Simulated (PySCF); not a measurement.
C₂H₅ClFGa. Atoms are numbered in the order given.

```xyz
10

Ga     0.1164    -0.0851     0.0000
F      1.8693     0.0715     0.0000
Cl    -0.5283    -2.1427     0.0000
C     -1.0356     1.5069     0.0000
C     -0.2718     2.8338     0.0000
H     -1.6930     1.4108     0.8805
H     -1.6930     1.4108    -0.8805
H      0.3746     2.9340    -0.8855
H      0.3746     2.9340     0.8855
H     -0.9690     3.6881     0.0000
```

The structure is a stationary point at B3LYP-D3(BJ)/def2-SVP. The structure was generated by enumeration; whether it is a known compound was not checked. Other conformers were not sampled.

All values below come from B3LYP/def2-TZVP (PySCF).

ESP charges are fitted to the potential on shells at 1.4 to 2.0 van der Waals radii. Atomic charges (e):

```json
[
 {"atom": "Ga1", "Löwdin": "0.02", "ESP fit": "0.73", "Mulliken": "0.69", "meta-Löwdin": "?", "IAO": "1.02"},
 {"atom": "F2", "Löwdin": "-0.13", "ESP fit": "-0.41", "Mulliken": "-0.39", "meta-Löwdin": "-0.50", "IAO": "-0.53"},
 {"atom": "Cl3", "Löwdin": "0.17", "ESP fit": "-0.30", "Mulliken": "-0.28", "meta-Löwdin": "?", "IAO": "-0.31"},
 {"atom": "C4", "Löwdin": "-0.42", "ESP fit": "-0.04", "Mulliken": "-0.33", "meta-Löwdin": "-0.39", "IAO": "-0.54"},
 {"atom": "C5", "Löwdin": "-0.32", "ESP fit": "0.00", "Mulliken": "-0.32", "meta-Löwdin": "-0.31", "IAO": "-0.39"},
 {"atom": "H6", "Löwdin": "0.15", "ESP fit": "0.00", "Mulliken": "0.13", "meta-Löwdin": "?", "IAO": "0.16"},
 {"atom": "H7", "Löwdin": "0.15", "ESP fit": "0.00", "Mulliken": "0.13", "meta-Löwdin": "?", "IAO": "0.16"},
 {"atom": "H8", "Löwdin": "0.13", "ESP fit": "0.01", "Mulliken": "0.12", "meta-Löwdin": "0.11", "IAO": "0.14"},
 {"atom": "H9", "Löwdin": "0.13", "ESP fit": "0.01", "Mulliken": "0.12", "meta-Löwdin": "0.11", "IAO": "0.14"},
 {"atom": "H10", "Löwdin": "0.12", "ESP fit": "0.01", "Mulliken": "0.12", "meta-Löwdin": "0.11", "IAO": "0.14"}
]
```

Question: What belongs in the gaps? (The exact figures need the calculation; the answer reports its results.)

Answer: 
- Ga1, meta-Löwdin: 0.89
- Cl3, meta-Löwdin: -0.29
- H6, meta-Löwdin: 0.13
- H7, meta-Löwdin: 0.13
